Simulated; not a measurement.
Spin polarisation of the 6d1 shell in neutral actinium. Start: [Rn] 6d(up 0.5, down 0.5) 7s2; electrons of 6d are moved from spin down to spin up, other shells keep equal spins. Calculated with a radial shooting solver on a logarithmic mesh with Libxc functionals: scalar-relativistic Kohn-Sham, PBEsol, spin-polarised, spherical densities, finite nucleus; Fermi nuclear charge, rms radius of each element as measured or else 0.836 A^(1/3) + 0.57 fm.

moment (Bohr magnetons)  E - E(0) (eV)  e(6d up) (eV)  e(6d down) (eV)  7s down minus up (eV)  6p down minus up (eV)  6s down minus up (eV)
0                                0.000         -2.275           -2.275                  0.000                  0.000                  0.000
0.25                            -0.007         -2.328           -2.218                  0.100                  0.072                  0.035
0.5                             -0.028         -2.378           -2.156                  0.200                  0.144                  0.071
0.75                            -0.062         -2.424           -2.091                  0.301                  0.215                  0.106
1                               -0.111         -2.467           -2.022                  0.403                  0.287                  0.142

At moment 1 the spin-polarisation energy is -0.111 eV and the 6d exchange splitting 0.445 eV, that is 0.445 eV per Bohr magneton; E = -I m^2/4 would give I = 0.444 eV.

Time and hardware: 5 timed runs behind this needed 0.31 to 0.32 s of wall time each (median 0.32 s), on one thread (processor not recorded).
